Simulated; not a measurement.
Consider the formal exchange of groups at the Sn–C bond: `C[CH](F)[SnH2][F]` + `C=C` → `C=[CH][SnH2][F]` + `CCF`.

Isolated molecules relaxed with PBE0-D4/def2-TZVP; ΔE leaves out vibrations. CCSD(T)/CBS is the MP2 limit (def2-TZVPP, def2-QZVPP) plus CCSD(T) − MP2 in def2-TZVPP, frozen cores. This one scheme is used for every species. DFT in def2-TZVPP. B3LYP here is the variant with VWN-RPA as its local correlation; programs differ in this. def2 core potentials past Kr. For Sn outer-core shells are correlated without core-valence functions, which leaves a few kJ/mol of doubt a bond. One conformer a species, not always the lowest.

```csv
level,ΔE (kJ/mol),difference from CCSD(T)/CBS
PBE-D4,-16.7,6.3
r2SCAN-D4,-19.1,3.9
PBE0-D4,-21.8,1.2
B3LYP-D4,-19.5,3.5
ωB97X-V,-22.4,0.6
ωB97M-V,-21.3,1.7
PBE,-18.3,4.7
r2SCAN,-19.6,3.4
PBE0,-23.3,-0.3
MP2/def2-TZVPP,-28.2,-5.2
SCS-MP2/def2-TZVPP,-28.7,-5.7
CCSD/def2-TZVPP,-26.7,-3.7
MP2/def2-QZVPP,-26.8,-3.8
SCS-MP2/def2-QZVPP,-27.6,-4.6
HF/CBS(def2),-35.4,-12.4
MP2/CBS(def2),-25.6,-2.6
CCSD(T)/CBS,-23.0,0
```

Largest T1 diagnostic among the species: 0.013.

From PBE to PBE0 (25 % exact exchange), in def2-TZVPP and without D4, ΔE moves by −4.9 kJ/mol. In def2-TZVPP, CCSD(T) changes the Hartree–Fock value by +9.4 kJ/mol (the triples alone add +1.1 kJ/mol) and MP2 changes it by +6.8 kJ/mol.

CCSD(T)/CBS has its own doubt, a few kJ/mol and more with outer-core shells, so smaller differences from it don't rank the levels.

Wall times of runs on species here (6 to 11 atoms): PBE-D4/def2-TZVPP single point (4 runs), 0.65 to 3 s each; PBE0-D4/def2-TZVP vibrational analysis (3 runs), 12 to 35 s each. They ran on 2 to 4 threads of various AMD EPYC and Arm Neoverse processors (where recorded). Some hosts were shared, and the program was a development build.
